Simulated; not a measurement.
C₄H₉NO, singlet, at a GFN2-xTB geometry. Base run: PBE/6-31G.

The program was given this input:
Input:
```yaml
crystal:
  periodic: [false, false, false]
  atoms:
    - {symbol: C, position_ang: [-1.67732196, -0.50074772, -0.65125544]}
    - {symbol: N, position_ang: [-0.57422778, -0.00792134, 0.14175086]}
    - {symbol: C, position_ang: [-0.86869143, 0.33280828, 1.51208061]}
    - {symbol: C, position_ang: [0.67424499, -0.00386145, -0.38905005]}
    - {symbol: C, position_ang: [1.78455202, 0.44966916, 0.53412904]}
    - {symbol: O, position_ang: [0.88585823, -0.33651426, -1.53961564]}
    - {symbol: H, position_ang: [-2.44944444, 0.26546260, -0.74932265]}
    - {symbol: H, position_ang: [-1.29193779, -0.75297076, -1.63723256]}
    - {symbol: H, position_ang: [-2.11223673, -1.39244003, -0.19336541]}
    - {symbol: H, position_ang: [-0.34513720, 1.23939610, 1.81400081]}
    - {symbol: H, position_ang: [-0.59346284, -0.47578459, 2.19769932]}
    - {symbol: H, position_ang: [-1.93881019, 0.51078421, 1.60496050]}
    - {symbol: H, position_ang: [2.72960926, 0.32720761, 0.01256754]}
    - {symbol: H, position_ang: [1.66052237, 1.49927813, 0.79283406]}
    - {symbol: H, position_ang: [1.79692460, -0.14057928, 1.44710246]}
basis:
  gaussian:
    orbitals: 6-31G
hamiltonian:
  xc: pbe
```

Each row names what was changed in the base input (with any setting that the change needs).

| change | ΔE vs base (kcal/mol) |
|---|---|
| base | 0.000 |
| point_charge = charge:0.5 position_ang:-5.8722, 0.4321, -1.1359 | 1.24 |
| fitting.mean_field = cc-pVTZ-JKFIT | -0.043 |
| final_grid = 14, 28, 59 | 0.000 |
| lower_state_search = off | 0.000 |
| final_grid = 10, 20, 41 | 0.000 |
| final_grid = 6, 12, 29 | 0.001 |
| forces = on | 0.000 |
| lower_state_search = light | 0.000 |
| fitting.mean_field = def2-universal-JKFIT | -0.068 |
| point_charge = charge:-1.0 position_ang:-2.4835, 2.0285, -4.7424 | 2.13 |
